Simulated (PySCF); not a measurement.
A GIAO shielding run with PySCF (density fitting, scalar relativity only through the core potential, gas phase) on `[CH3][In]([CH3])([CH3])<-[NH3]`, C3H12InN:

```
$ OMP_NUM_THREADS=1 python probes_run.py task.json out

{"job": {"kind": "nmr", "xc": "KT2", "basis": {"default": "pcSseg-1", "In": "def2-TZVP"}, "pop": false}, "charge": 0, "multiplicity": 1}
In    -0.046413    -0.013823    -0.444065
N      0.219180     0.063747     1.969224
H     -0.680463     0.188850     2.431738
H      0.820986     0.834349     2.257086
H      0.630519    -0.796932     2.328238
C      2.089602    -0.045247    -0.912391
H      2.243913    -0.097558    -2.001884
H      2.586261    -0.922849    -0.468678
H      2.598913     0.862431    -0.551595
C     -1.145812     1.869541    -0.611436
H     -1.366512     2.092995    -1.667338
H     -0.564918     2.716006    -0.211814
H     -2.108293     1.824503    -0.077465
C     -1.172025    -1.889017    -0.482407
H     -2.117051    -1.802763     0.077330
H     -0.589119    -2.720999    -0.056179
H     -1.427319    -2.163824    -1.518106
```

Hardware: 1 thread of an Intel Xeon, shared host.

Q: How large is the calculation?

A: 58 electrons, 178 basis functions and 894 auxiliary functions.

Q: How long does it take, and how much memory does it need?

A: 110 s of wall time, with 14 SCF cycles; peak memory 1.1 GiB. Times on a shared host scatter by some tens of per cent.

Q: And these other runs on the same molecule and hardware: GIAO shielding at PBE0/pcSseg-1 (def2-TZVP on In)?

A: PBE0/pcSseg-1 (def2-TZVP on In): 178 functions, 100 s.
